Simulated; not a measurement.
The thorium ion Th3+, configuration [Rn] 5f0.5 6d0.5 (fractional occupations, a model configuration).

Calculated with a radial shooting solver on a logarithmic mesh with Libxc functionals: Dirac Kohn-Sham, LDA (Slater exchange, Perdew-Wang correlation), spin-unpolarised, spherical densities, point nucleus; open shells are shared between the two j in proportion to 2j + 1.

Energy parts (eV):
total: -721691.43
kinetic: 875130.32
electron-nucleus: -1853082.70
Hartree: 268381.64
exchange-correlation: -12120.70

Orbitals (lengths in bohr, moments of r in powers of bohr; <r^-3> diverges for s and p1/2; r(max) is where P^2 peaks):
orbital      occ.  eigenvalue (eV)      <r^2>  <r^-3>    r(max)
1s1/2           2        -109755.6  0.0002783       -  0.008442
2s1/2           2        -20347.53   0.004117       -   0.05019
2p1/2           2        -19608.44   0.002851       -   0.03602
2p3/2           4        -16177.09   0.004019   32600   0.04470
3s1/2           2        -5113.102    0.02664       -    0.1415
3p1/2           2        -4777.519    0.02399       -    0.1312
3p3/2           4        -3991.693    0.03015    8005    0.1485
3d3/2           4        -3455.590    0.02269    1422    0.1144
3d5/2           6        -3294.303    0.02433    1108    0.1190
4s1/2           2        -1299.435     0.1243       -    0.3155
4p1/2           2        -1149.501     0.1244       -    0.3117
4p3/2           4        -946.7095     0.1527    2084    0.3457
4d3/2           4        -706.5133     0.1532   345.3    0.3338
4d5/2           6        -669.0191     0.1623   262.0    0.3437
4f5/2           6        -353.6082     0.1589   63.50    0.2938
4f7/2           8        -344.0485     0.1636   59.59    0.2982
5s1/2           2        -302.1740     0.5444       -    0.6603
5p1/2           2        -245.0098     0.5960       -    0.6813
5p3/2           4        -198.2657     0.7337   478.2    0.7538
5d3/2           4        -114.8438     0.9517   64.18    0.8222
5d5/2           6        -107.9964      1.013   48.03    0.8466
6s1/2           2         -66.6625      2.627       -     1.414
6p1/2           2         -50.1392      3.265       -     1.546
6p3/2           4         -42.1026      4.102   80.60     1.731
5f5/2    0.214286         -24.7046      2.809   4.729     1.146
5f7/2    0.285714         -24.0337      2.936   4.340     1.168
6d3/2         0.2         -22.7739      7.454   7.212     2.252
6d5/2         0.3         -22.0083      7.905   5.400     2.325

The highest occupied level is 6d5/2 at -22.008 eV. The density falls to 0.001 e/bohr^3 at r = 3.80 bohr.

Run time: the calculation behind this needed 0.3 s (wall time) on one thread (processor not recorded).
